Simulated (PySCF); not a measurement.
The aim was a calculation of H3O3Si, doublet, at a GFN2-xTB geometry with CCSD/STO-3G run with PySCF.

Here is a job for PySCF.
```python
from pyscf import gto, scf, cc

mol = gto.M(
    atom='''
O    -1.59336935   -1.65546793   -1.72826486
Si   -0.32014977   -0.15189985    0.64800958
O    -0.53873327    2.86811128   -0.06267082
O     2.59017246   -1.09505419    0.92781204
H    -2.98913551   -0.89470323   -2.57548648
H     0.44245309    4.06679032    0.85436536
H     3.36422020   -1.98620286   -0.44602397
''',
    basis='sto-3g',
    spin=1,
    verbose=4,
)

mf = scf.UHF(mol)
mf.kernel()

mycc = cc.CCSD(mf)
mycc.kernel()
print('E(CCSD) = %.10f' % mycc.e_tot)
```

Output, abridged:

```
cycle = 9  E_corr(UCCSD) = -0.191712373471131  dE = -0.00414754666  norm(t1,t2) = 0.0134918
cycle = 10  E_corr(UCCSD) = -0.193526602510487  dE = -0.00181422904  norm(t1,t2) = 0.0104434
cycle = 11  E_corr(UCCSD) = -0.194593576276098  dE = -0.00106697377  norm(t1,t2) = 0.00891084
cycle = 12  E_corr(UCCSD) = -0.196603181200048  dE = -0.00200960492  norm(t1,t2) = 0.00823718
cycle = 13  E_corr(UCCSD) = -0.197794995290933  dE = -0.00119181409  norm(t1,t2) = 0.00719787
cycle = 14  E_corr(UCCSD) = -0.200132959936173  dE = -0.00233796465  norm(t1,t2) = 0.00623852
cycle = 15  E_corr(UCCSD) = -0.200202482042583  dE = -6.95221064e-05  norm(t1,t2) = 0.00560872
cycle = 16  E_corr(UCCSD) = -0.2002380698515  dE = -3.55878089e-05  norm(t1,t2) = 0.00520682
cycle = 17  E_corr(UCCSD) = -0.200129131769538  dE = 0.000108938082  norm(t1,t2) = 0.0051061
cycle = 18  E_corr(UCCSD) = -0.200109086430843  dE = 2.00453387e-05  norm(t1,t2) = 0.00507449
cycle = 19  E_corr(UCCSD) = -0.200009639239208  dE = 9.94471916e-05  norm(t1,t2) = 0.00508134
cycle = 20  E_corr(UCCSD) = -0.199904462628841  dE = 0.00010517661  norm(t1,t2) = 0.00503657
cycle = 21  E_corr(UCCSD) = -0.199805576258567  dE = 9.88863703e-05  norm(t1,t2) = 0.00499643
cycle = 22  E_corr(UCCSD) = -0.199730095539394  dE = 7.54807192e-05  norm(t1,t2) = 0.00497087
cycle = 23  E_corr(UCCSD) = -0.199792684567843  dE = -6.25890284e-05  norm(t1,t2) = 0.00494124
cycle = 24  E_corr(UCCSD) = -0.19982594736608  dE = -3.32627982e-05  norm(t1,t2) = 0.00491129
cycle = 25  E_corr(UCCSD) = -0.19992598254575  dE = -0.00010003518  norm(t1,t2) = 0.0048798
cycle = 26  E_corr(UCCSD) = -0.200226775464742  dE = -0.000300792919  norm(t1,t2) = 0.00483551
cycle = 27  E_corr(UCCSD) = -0.200611824651019  dE = -0.000385049186  norm(t1,t2) = 0.00474762
cycle = 28  E_corr(UCCSD) = -0.200906794413186  dE = -0.000294969762  norm(t1,t2) = 0.00462601
cycle = 29  E_corr(UCCSD) = -0.201077570936649  dE = -0.000170776523  norm(t1,t2) = 0.00457226
cycle = 30  E_corr(UCCSD) = -0.201087512368542  dE = -9.94143189e-06  norm(t1,t2) = 0.00452734
cycle = 31  E_corr(UCCSD) = -0.20109030054873  dE = -2.78818019e-06  norm(t1,t2) = 0.0045444
cycle = 32  E_corr(UCCSD) = -0.201193748961105  dE = -0.000103448412  norm(t1,t2) = 0.00454215
cycle = 33  E_corr(UCCSD) = -0.201572354614959  dE = -0.000378605654  norm(t1,t2) = 0.00449498
cycle = 34  E_corr(UCCSD) = -0.202013089416755  dE = -0.000440734802  norm(t1,t2) = 0.00434774
cycle = 35  E_corr(UCCSD) = -0.202192090093227  dE = -0.000179000676  norm(t1,t2) = 0.00421913
cycle = 36  E_corr(UCCSD) = -0.202369711203655  dE = -0.00017762111  norm(t1,t2) = 0.00415118
cycle = 37  E_corr(UCCSD) = -0.202384826815952  dE = -1.51156123e-05  norm(t1,t2) = 0.00408456
cycle = 38  E_corr(UCCSD) = -0.20234185738664  dE = 4.29694293e-05  norm(t1,t2) = 0.00402484
cycle = 39  E_corr(UCCSD) = -0.20228293290509  dE = 5.89244815e-05  norm(t1,t2) = 0.00398911
cycle = 40  E_corr(UCCSD) = -0.202253521154275  dE = 2.94117508e-05  norm(t1,t2) = 0.00398268
cycle = 41  E_corr(UCCSD) = -0.20222259107539  dE = 3.09300789e-05  norm(t1,t2) = 0.003983
cycle = 42  E_corr(UCCSD) = -0.202275411139197  dE = -5.28200638e-05  norm(t1,t2) = 0.00398511
cycle = 43  E_corr(UCCSD) = -0.202368009019435  dE = -9.25978802e-05  norm(t1,t2) = 0.00397987
cycle = 44  E_corr(UCCSD) = -0.202378255630147  dE = -1.02466107e-05  norm(t1,t2) = 0.00396903
cycle = 45  E_corr(UCCSD) = -0.202311495705473  dE = 6.67599247e-05  norm(t1,t2) = 0.00396131
cycle = 46  E_corr(UCCSD) = -0.202158180380719  dE = 0.000153315325  norm(t1,t2) = 0.00391323
cycle = 47  E_corr(UCCSD) = -0.202007690985983  dE = 0.000150489395  norm(t1,t2) = 0.00388526
cycle = 48  E_corr(UCCSD) = -0.20187311885528  dE = 0.000134572131  norm(t1,t2) = 0.0038229
cycle = 49  E_corr(UCCSD) = -0.201689944675287  dE = 0.00018317418  norm(t1,t2) = 0.00381022
cycle = 50  E_corr(UCCSD) = -0.201623741967148  dE = 6.62027081e-05  norm(t1,t2) = 0.00379631
UCCSD not converged
E(UCCSD) = -508.3688435571661  E_corr = -0.2016237419671478
E(CCSD) = -508.3688435572
```

### Question
Diagnose this run.

### Answer
Coordinates in bohr were typed where the program reads ångström. The run doesn't converge: `UCCSD not converged`. Mend: convert the coordinates to ångström or declare the unit.
```diff
     atom='''
-O    -1.59336935   -1.65546793   -1.72826486
-Si   -0.32014977   -0.15189985    0.64800958
-O    -0.53873327    2.86811128   -0.06267082
-O     2.59017246   -1.09505419    0.92781204
-H    -2.98913551   -0.89470323   -2.57548648
-H     0.44245309    4.06679032    0.85436536
-H     3.36422020   -1.98620286   -0.44602397
+O    -0.84317475   -0.87603590   -0.91455838
+Si   -0.16941596   -0.08038194    0.34291190
+O    -0.28508537    1.51773913   -0.03316397
+O     1.37066024   -0.57947772    0.49097699
+H    -1.58178239   -0.47345656   -1.36288875
+H     0.23413609    2.15205276    0.45211068
+H     1.78026866   -1.05105329   -0.23602572
 ''',
```
The mended run converges to -509.01663 Eh.
